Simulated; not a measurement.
Start from `C[CH2][GeH2][NH2]` and change one atom or group to get `C[CH2][GeH2][Cl]`.

PBE0-D4/def2-TZVP geometries, multiplicity 1. Each molecule was computed in one conformer, which needn't be the lowest.

Scalar relativity is left out up to krypton.

```csv
property,`C[CH2][GeH2][NH2]`
HOMO–LUMO gap (ωB97M-V/def2-TZVPP) / eV,11.36
zero-point energy (PBE0-D4/def2-TZVP) / kJ/mol,280.5
HOMO–LUMO gap (PBE0/def2-TZVPP) / eV,7.57
HOMO energy (ωB97M-V/def2-TZVPP) / eV,-9.28
HOMO–LUMO gap (B3LYP/def2-TZVPP) / eV,7.02
LUMO energy (ωB97M-V/def2-TZVPP) / eV,2.08
```

**Question.** Give the same properties after the change, and the shifts. (Best estimate.)

**Answer.** The program gave:
```json
{"property": "HOMO–LUMO gap (ωB97M-V/def2-TZVPP) / eV", "`C[CH2][GeH2][Cl]`": "12.49", "shift": "1.13"}
{"property": "zero-point energy (PBE0-D4/def2-TZVP) / kJ/mol", "`C[CH2][GeH2][Cl]`": "217.1", "shift": "-63.4"}
{"property": "HOMO–LUMO gap (PBE0/def2-TZVPP) / eV", "`C[CH2][GeH2][Cl]`": "8.41", "shift": "0.84"}
{"property": "HOMO energy (ωB97M-V/def2-TZVPP) / eV", "`C[CH2][GeH2][Cl]`": "-10.46", "shift": "-1.18"}
{"property": "HOMO–LUMO gap (B3LYP/def2-TZVPP) / eV", "`C[CH2][GeH2][Cl]`": "7.91", "shift": "0.89"}
{"property": "LUMO energy (ωB97M-V/def2-TZVPP) / eV", "`C[CH2][GeH2][Cl]`": "2.03", "shift": "-0.05"}
```

With PBE0 the HOMO falls by 1.29 eV and the LUMO falls by 0.45 eV, so the gap widens by about 0.84 eV. PBE moves the HOMO by -1.37 eV and ωB97M-V by -1.18 eV. The zero-point energy changes by -63.4 kJ/mol with -6 modes.

Positive LUMOs are unbound, so they and the gaps depend on the basis.

B3LYP here is the variant with VWN-RPA as its local correlation; programs differ in this.

Wall times of runs on species here (11 to 13 atoms): PBE0-D4/def2-TZVPP single point (2 runs), 2.9 to 4 s each; B97M-V/def2-TZVPP single point (2 runs), 8.5 to 13 s each; wB97M-V/def2-TZVPP single point (2 runs), 11 to 16 s each; PBE0-D4/def2-TZVP relaxation (2 runs), 18 to 30 s each; PBE0-D4/def2-TZVP vibrational analysis (2 runs), 2.3 to 3.6 min each. They ran on 4 threads of Arm Neoverse V1 (where recorded). Some hosts were shared with other jobs. The program was a development build.
